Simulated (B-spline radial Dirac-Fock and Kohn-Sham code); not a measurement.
## X-ray scattering factor of Pa⁺

System: Pa⁺, configuration [Rn] 5f2 6d2 (not the ground configuration).

Method: configuration-average Dirac-Fock orbitals. Computed with a B-spline atomic structure program. f₀ is the Fourier transform of the spherical electron density, S the Waller-Hartree incoherent function, and s = sin θ/λ.

| s (Å⁻¹) | f₀ | S |
| --- | --- | --- |
| 0 | 90.000 | 0.000 |
| 0.05 | 88.632 | 1.569 |
| 0.1 | 85.161 | 4.808 |
| 0.15 | 80.738 | 8.116 |
| 0.2 | 76.144 | 11.216 |
| 0.25 | 71.756 | 14.163 |
| 0.3 | 67.722 | 16.965 |
| 0.35 | 64.064 | 19.559 |
| 0.4 | 60.739 | 21.908 |
| 0.45 | 57.689 | 24.042 |
| 0.5 | 54.861 | 26.032 |
| 0.6 | 49.741 | 29.782 |
| 0.7 | 45.246 | 33.313 |
| 0.8 | 41.326 | 36.604 |
| 0.9 | 37.920 | 39.631 |
| 1 | 34.938 | 42.372 |
| 1.1 | 32.289 | 44.816 |
| 1.2 | 29.897 | 46.984 |
| 1.4 | 25.722 | 50.698 |
| 1.6 | 22.268 | 53.906 |
| 1.8 | 19.517 | 56.819 |
| 2 | 17.419 | 59.509 |
| 2.5 | 14.174 | 65.367 |
| 3 | 12.139 | 69.902 |
| 3.5 | 10.311 | 73.224 |
| 4 | 8.631 | 75.704 |
| 5 | 6.241 | 79.257 |
| 6 | 5.056 | 81.727 |

f₀ starts at the number of electrons, 90, and has fallen to half at s ≈ 0.71 Å⁻¹. The sum of ⟨r²⟩ over the electrons is 77.88 bohr².
